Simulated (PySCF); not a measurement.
Labels have come off several samples. The candidates:

A. `CC/C(F)=C1\C=CC1`
B. SMILES C(#C[C@@](C=C)(C)F)C
C. SMILES C=C(C)C1=C(CF)C1

Spectrum 1. ¹³C{¹H} NMR (computed): δ 140.6 (C), 127.0 (CH2), 120.5 (C), 119.9 (C), 86.6 (CH2), 24.9 (CH3), 11.9 (CH2).

Spectrum 2. ¹³C{¹H} NMR (computed): δ 148.5 (CH), 118.4 (CH2), 92.2 (C), 90.3 (C), 84.4 (C), 32.2 (CH3), 4.7 (CH3).

Spectrum 3. ¹³C{¹H} NMR (computed): δ 159.7 (C), 143.0 (CH), 140.8 (CH), 123.7 (C), 36.3 (CH2), 28.2 (CH2), 15.0 (CH3).

PySCF 2.14 calculation with geometry: GFN2-xTB and shielding tensors at PBE0/pcSseg-1 (GIAO); one computed conformer, isolated molecule, averaged over atoms made equivalent by symmetry, fast rotation or ring inversion, non-relativistic Hamiltonian.

δ = σ(ref) − σ, references computed at the same level: TMS for ¹³C. Splittings of carbon signals by F and P are missing where no couplings were computed. Shifts are as computed. Against solution values, carbons near 30 ppm lie about +3 ppm off and those near 130 ppm about +5 ppm. Of 1309 compounds with measured shifts, 239 miss one by over three times the rms of a fit or turn the order of signals round; such compounds aren't used in these exercises.

Match each spectrum to its structure.

Answers

1–C, 2–B, 3–A.

- Spectrum 1 (C): 7 ¹³C signals; δC 140.6 is a fully substituted alkene carbon; δC 127.0 is a terminal =CH2 carbon.
- Spectrum 2 (B): 7 ¹³C signals; δC 148.5 is an alkene CH; δC 118.4 is a terminal =CH2 carbon.
- Spectrum 3 (A): 7 ¹³C signals; δC 159.7 is a fully substituted alkene carbon; δC 143.0 is an alkene CH.

Cost: 3 timed runs behind this (PBE0/pcSseg-1 NMR shielding; inputs of 17 atoms) needed 27 to 61 s of wall time each, on one thread of Arm Neoverse N1 or Arm Neoverse V2. The hosts were shared with other jobs, which can slow a run.
